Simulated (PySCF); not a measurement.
# Ionisation energy of Bk⁺ by level of theory

Bk⁺ [Rn] 5f9 7s1 (high-spin determinant) → Bk²⁺ [Rn] 5f9 (high-spin determinant), as a difference of total energies. Computed with PySCF 2.14 in cc-pVDZ-X2C (9s8p6d4f1g, 100 functions), with scalar relativity by spin-free X2C-1e. Correlated levels: valence: [Xe] 4f14 5d10 frozen; valence and next inner shell: [Kr] 4d10 4f14 frozen. The calculations carry no spin-orbit coupling.

```
                                method  ionisation energy (eV)
                                   UHF                  11.135
                                   PBE                  12.391
                                  PBE0                  12.136
                         MP2 (valence)                  12.084
                     SCS-MP2 (valence)                  11.836
    MP2 (valence and next inner shell)                  12.164
SCS-MP2 (valence and next inner shell)                  11.916
```

Q: Estimate what LDA gives.

A: 12.635 eV, closest to PBE among the rows shown.

Q: Estimate what r2SCAN gives.

A: 12.115 eV, closest to PBE0 among the rows shown.

Errors of the correlated levels include the incompleteness of this basis and the frozen core.

One determinant can mix LS terms or lose the atom's symmetry, so its energy needn't be that of a pure term.

For comparison: 11.9 ± 0.4 eV (semi-empirical (NIST evaluation); NIST Atomic Spectra Database, ionization energies).
